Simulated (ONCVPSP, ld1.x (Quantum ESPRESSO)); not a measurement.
# Pseudopotentials across the periodic table

Generated with ld1.x 7.5 (TM, RRKJ, ultrasoft, PAW), atompaw 4.2 or ONCVPSP 4.0.1. The cutoff is in Ry: for ld1.x and atompaw files where the sum of valence levels is converged to 10 mRy in a Bessel basis, for ONCV files where the hardest occupied wave has 1 mHa per electron of residual kinetic energy. The error is the largest all-electron minus pseudo excitation energy over each file’s own test configurations (ionisations up to +4, promotions, holes and added fractions of an electron), all of which were solved. The labels leave out finer settings (local radius, basis sizes, second energies), which also bear on the numbers. Spin-polarised tests are not counted. The rows are a selection from randomly drawn settings: files with unsolved tests, undetermined cutoffs or missed reference levels are left out.

A true bound ghost makes a file unfit for plane-wave use even where its test errors are small: the radial tests pick states by their node count and pass the ghost by.

| element | potential | cutoff (Ry) | largest error (meV) | bound ghosts |
| --- | --- | --- | --- | --- |
| F | ONCV, LDA (Perdew-Wang 92), scalar-relativistic, rc 0.75/1.60/1.30 (spd), local smoothed, core correction yes, reference 2s2 2p3, qcut 8.1/8.5/7.7, projectors 2/2/2 | 454 | +1856 | none |
| K | ONCV, LDA (Perdew-Zunger), scalar-relativistic, rc 2.15/1.80/1.80 (spd), local smoothed, core correction yes, reference 3s2 3p6 4s1, qcut 7.2/9.4/5.4, projectors 2/2/2 | 30 | +6.3 | none |
| Zr | ONCV, PBEsol, fully relativistic, rc 2.20/2.30/1.85 (spd), local d, core correction no, reference 4s2 4p6 4d2 5s1.5, qcut 5.2/6.9/5.5, projectors 2/2/0 | 30 | -4.0 | none |
| Cd | TM, LDA (PZ), scalar-relativistic, rc 1.65/1.35/1.50 (spd), local s, core correction no, reference 4p6 4d10 5s1.5 5p0 | 80 | -1020 | none |
| Sb | ONCV, LDA (Perdew-Wang 92), scalar-relativistic, rc 1.45/1.20/1.05/1.30 (spdf), local smoothed, core correction yes, reference 4s2 4p6 4d10 5s2 5p3, qcut 6.5/9.8/8.3/8.3, projectors 2/3/2/2 | 318 | -9.9 | p |
| Ba | ONCV, LDA (Perdew-Zunger), scalar-relativistic, rc 2.40/2.25/2.25 (spd), local d, core correction no, reference 5s2 5p6 6s2, qcut 4.1/5/3.9, projectors 2/2/0 | 17 | -4.5 | none |
| Er | ONCV, PBE, non-relativistic, rc 2.35/2.40/2.25 (spd), local smoothed, core correction yes, reference 5s2 5p6 5d1 6s1, qcut 6.5/5.8/4.6, projectors 2/2/2 | 27 | -235 | none |
| Ra | ONCV, PBE, scalar-relativistic, rc 2.60/2.95/2.35 (spd), local d, core correction yes, reference 6s2 6p6 7s1, qcut 4.7/5.5/4.9, projectors 2/2/0 | 15 | -29 | none |
| Np | ONCV, PBE, scalar-relativistic, rc 2.70/3.05/2.85/1.95 (spdf), local smoothed, core correction yes, reference 5f4 6p6 6d1 7s1.75 7p0.25, qcut 2.4/4.8/3.2/9.8, projectors 3/2/2/3 | 69 | -15 | s |

(1) Fill in the row for I: TM, PBE, scalar-relativistic, rc 1.30/2.10/1.00 (spd), local s, core correction no, reference 4d10 5s1.5 5p5.5.

## Answers

(1) cutoff 140 Ry, largest error -69 meV, bound ghosts: none.

Timing: 10 timed runs behind this took 2.4 to 6.1 s of wall time each (median 3.6 s), on one thread (processor not recorded).
